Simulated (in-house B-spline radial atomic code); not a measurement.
Response and correlation along the 46-electron series, closed shell [Kr] 4d10; the second-order energy is extrapolated in partial waves. Computed with an all-electron radial atomic-structure program (B-spline basis): relativistic RPA and second-order many-body perturbation theory on Dirac-Hartree-Fock.

```tsv
ion	Z	dipole polarisability (bohr³)	quadrupole polarisability (bohr⁵)	ratio of RPA to uncoupled dipole	second order correlation energy (Eh)	C6 of two such ions (Eh bohr⁶)
Pb36+	82	0.042684	0.0056848	0.85435	-3.0563	0.020503
Bi37+	83	0.039956	0.0050808	0.85497	-3.0664	0.018444
Po38+	84	?	?	?	?	?
At39+	85	0.035146	0.0040846	0.85625	-3.0864	0.015017
Rn40+	86	0.033022	0.0036734	0.85691	-3.0963	0.013589
Fr41+	87	0.031062	0.00331	0.85757	-3.1063	0.012319
Ra42+	88	?	?	?	?	?
Ac43+	89	0.027572	0.002702	0.85892	-3.1262	0.010178
Th44+	90	0.026016	0.0024475	0.85961	-3.1362	0.0092733
```

(1) Fill in the row of Po38+.

(2) Fill in the row of Ra42+.

(3) How fast does the dipole polarisability fall along the series?

Results:

(1) dipole polarisability (bohr³): 0.03745; quadrupole polarisability (bohr⁵): 0.0045508; ratio of RPA to uncoupled dipole: 0.85561; second order correlation energy (Eh): -3.0764; C6 of two such ions (Eh bohr⁶): 0.016626.

(2) dipole polarisability (bohr³): 0.02925; quadrupole polarisability (bohr⁵): 0.0029879; ratio of RPA to uncoupled dipole: 0.85825; second order correlation energy (Eh): -3.1162; C6 of two such ions (Eh bohr⁶): 0.011188.

(3) From 0.04268 to 0.02602 bohr³; a fit of its logarithm against log Z from Z = 82 to 90 has slope -5.32.

Run times: 9 timed runs behind this needed 8.1 to 11 s of wall time each (median 9.7 s), on one thread (processor not recorded).
